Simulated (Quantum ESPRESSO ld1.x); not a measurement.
All-electron atom: Bk IV in [Rn] 5f8. Method: scalar-relativistic Kohn-Sham, BLYP, spin-unpolarised, spherical densities, point nucleus; computed with ld1.x of Quantum ESPRESSO 7.5.

Normalised radial functions P(r) = r R(r), r in bohr:

```
   r/bohr * 4f, o 5d, + 6p (the largest magnitude, 1.85, reaches the edge; | marks zero, & curves that meet)
 0.001441                             &
 0.002237                             &
 0.003473                             &
  0.00535                             &+
 0.008307                             &+
   0.0129                             & +
  0.02003                             *o+
  0.03109                             * +o
   0.0479                             |&   o
  0.07437                           + |    *  o
   0.1155                          +  |    o      *
   0.1793                       o     | +                    *
   0.2784                   o         |   +                      *
   0.4288                         +   |   o              *
   0.6658                        +    |     *            o
    1.034                             |*       +   o
    1.605                             *  o         +
    2.493                             &     +
    3.839                             &+
```

4f: eigenvalue -519.47 eV, 0 radial nodes, <r> = 0.321 bohr, 90 % of the charge inside 0.495 bohr. 5d: eigenvalue -150.46 eV, 2 radial nodes at r = 0.145, 0.392 bohr, <r> = 0.788 bohr, 90 % of the charge inside 1.14 bohr. 6p: eigenvalue -50.375 eV, 4 radial nodes at r = 0.0554, 0.157, 0.359, 0.801 bohr, <r> = 1.63 bohr, 90 % of the charge inside 2.34 bohr.

The run behind this took 0.85 s on one thread of Intel Xeon at 2.6 GHz. The host was shared with other jobs.
